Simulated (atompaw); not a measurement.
# americium (Am): PAW (atompaw) pseudisation with PBE, scalar-relativistic reference atom.

* Element: Am
* Generator: atompaw 4.2.0.5
* Type: PAW
* Functional: PBE
* Relativity: scalar-relativistic
* Frozen core: [Xe] 4f14 5d10
* Valence charge: 17
* Reference configuration: 5f7 6s2 6p6 6d0 7s2 7p0
* Partial waves: 6s (bound): rc 1.60 bohr; 7s (bound): rc 2.35 bohr; 6p (bound): rc 1.95 bohr; 7p (bound, empty): rc 3.00 bohr; 6d (bound, empty): rc 3.00 bohr; 6d channel at 2.4 Ry: rc 3.00 bohr; 5f (bound): rc 3.00 bohr; 5f channel at 0.15 Ry: rc 3.00 bohr
* Local potential: troulliermartins scheme with l = 4 at 1 Ry, radius 2.05 bohr
* Core correction: smooth core density matched at 2.35 bohr
* Augmentation charge: gaussian compensation charge, radius 2.95 bohr; PAW radius 3.00 bohr; waves and projectors: custom polynom vanderbiltortho

All-electron outer shells of the reference configuration (PBE, scalar-relativistic, ld1.x):

```
shell  level (eV)  outermost node (bohr)  outermost maximum (bohr)
   5p     -232.76                   0.39                      0.67
   5d     -111.16                   0.41                      0.75
   6s      -50.82                   0.73                      1.26
   6p      -22.86                   0.83                      1.52
   7s       -3.88                   1.66                      3.43
   5f       -2.53                   0.41                      0.96
   6d       -1.18                   1.01                      2.45
   7p       -0.94                   2.15                      5.12
```

Question: Estimate the cutoffs (Ry, on a coarse ladder) from which the occupation-weighted sum of valence levels, in a spherical-Bessel basis at the reference potential, stays within 10 and 1 mRy of its value at 400 Ry.

Answer: 25 Ry and 40 Ry.

Question: Does the potential have ghost states?

Answer: No extra level below or beside the all-electron valence levels (s, p, d, f tested). The logarithmic derivative shows an extra or strongly shifted pseudo pole above the reference energy (p near 1.33 Ry).

Question: Is the overlap operator S = 1 + Σ q|β⟩⟨β| positive definite (Bessel basis up to 400 Ry)?

Answer: Yes: its lowest eigenvalue is 0.04 (s channel).

Question: Which valence shell sets the plane-wave cutoff?

Answer: 6s: its level needs 30 Ry to come within 1 mRy, against 18 Ry for 5f.

Time and hardware: the atompaw run behind this needed 16 s on one thread (processor not recorded).
